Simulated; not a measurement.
Consider the adduct formation: BH₃ + `CNC` → `[BH3-][NH+](C)C`.

Program: an electronic-structure code. Geometries: PBE0-D4/def2-TZVP. ΔE: electronic, gas phase. CCSD(T)/CBS adds triple-zeta CCSD(T) − MP2 to the extrapolated MP2 energy (def2 sets, frozen cores). This one scheme is used for every species. Functionals use def2-TZVPP.

Q: Is it downhill or uphill in electronic energy at CCSD(T)/CBS, and by how much? (Best estimate.)

A: the program gave: Downhill: ΔE = -167.8 kJ/mol.

Q: What do these levels give: revPBE-D4, r2SCAN-D4, PBE0-D4, BHLYP-D4, ωB97M-V, PBE-QIDH, PBE0, RPA@PBE/def2-TZVPP, CCSD/def2-SVP, CCSD/def2-TZVPP, CCSD(T)/def2-TZVPP, HF/CBS(def2)? (An estimate is asked.)

A: the program gave: revPBE-D4 -173.7, r2SCAN-D4 -176.1, PBE0-D4 -178.1, BHLYP-D4 -156.4, ωB97M-V -169.1, PBE-QIDH -175.6, PBE0 -170.1, RPA@PBE/def2-TZVPP -159.5, CCSD/def2-SVP -169.6, CCSD/def2-TZVPP -161.5, CCSD(T)/def2-TZVPP -169.4, HF/CBS(def2) -105.9 kJ/mol.

Largest T1 diagnostic among the species: 0.009.

The D4 term adds −14.9 kJ/mol with B3LYP and −8.0 kJ/mol with PBE0; it sums over pairs of atoms, weighted by their polarisabilities, and B3LYP, whose exchange is more repulsive, gets the larger term. At CCSD(T), def2-SVP lies −8.3 kJ/mol from the extrapolated value and def2-TZVPP −1.6 kJ/mol. In def2-TZVPP, CCSD(T) changes the Hartree–Fock value by −62.3 kJ/mol (the triples alone add −7.8 kJ/mol) and MP2 changes it by −67.6 kJ/mol.

B3LYP here is the variant with VWN-RPA as its local correlation; programs differ in this.

Wall times of runs on species here (4 to 14 atoms): revPBE-D4/def2-TZVPP single point (3 runs), 0.5 to 2.3 s each; PBE0-D4/def2-TZVPP single point (3 runs), 0.45 to 2.8 s each; wB97M-V/def2-TZVPP single point (3 runs), 1.5 to 12 s each; PBE0-D4/def2-TZVP vibrational analysis (3 runs), 3.5 s to 2.5 min each. They ran on 2 to 4 threads of Arm Neoverse V1 (where recorded). Some hosts were shared with other jobs. The program was a development build.
